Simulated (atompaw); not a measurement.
## Scattering properties, PAW (atompaw) potential for tin

atompaw 4.2.0.5 input, output lines left out:

```
Sn 50
LDA-PW scalarrelativistic loggrid 1500 logderivrange -3 5 201
5 5 4 0 0 0
5 1 2
0 0 0
c
c
c
c
v
c
c
c
v
c
c
2
2.60 2.35 1.75 1.65
y
1.7
n
y
1.1
n
y
0.3
n
custom rrkj vanderbiltortho besselshape
bessel
1.85
1.85
2.60
2.60
2.10
```

The phase is arctan(r·u′/u) with u = r·R(r), unwrapped; energies in Ry, scanned from -3 to 5 Ry. A pole is an energy at which the radial function vanishes at the test radius. The pseudo phase is shifted by a multiple of π to meet the all-electron one at the reference energy, and phase errors are pseudo minus all-electron; the curves can meet again beyond the range given. Levels narrower than the energy grid can be missing from the lists of poles.

```csv
channel,radius (bohr),reference energy (Ry),"poles, all-electron","poles, pseudo",unbroken range about the reference energy with phases within 0.05 rad,phase error 1 Ry above the reference energy (rad)
s,2.62,-0.79,0.52,"0.52, 3.58",below 3.3,-0.000
p,2.62,-0.28,1.77,1.77,below 4.1,-0.000
d,2.62,0.30,"-1.83, 4.02",1.13,-1.2 to 0.6,-1.663
```

Phases in the p channel:

| E (Ry) | all-electron | pseudo |
| --- | --- | --- |
| -3.00 | 1.314 | 1.314 |
| -2.52 | 1.281 | 1.280 |
| -2.04 | 1.232 | 1.232 |
| -1.56 | 1.152 | 1.151 |
| -1.08 | 0.993 | 0.993 |
| -0.60 | 0.571 | 0.570 |
| -0.12 | -0.512 | -0.512 |
| 0.36 | -1.173 | -1.174 |
| 0.84 | -1.399 | -1.399 |
| 1.32 | -1.507 | -1.507 |
| 1.80 | -1.575 | -1.575 |
| 2.28 | -1.626 | -1.627 |
| 2.76 | -1.673 | -1.675 |
| 3.24 | -1.722 | -1.728 |
| 3.72 | -1.782 | -1.799 |
| 4.20 | -1.870 | -1.927 |
| 4.68 | -2.029 | -2.287 |

Timing: the atompaw run behind this took 3.1 s of wall time on one thread (processor not recorded).
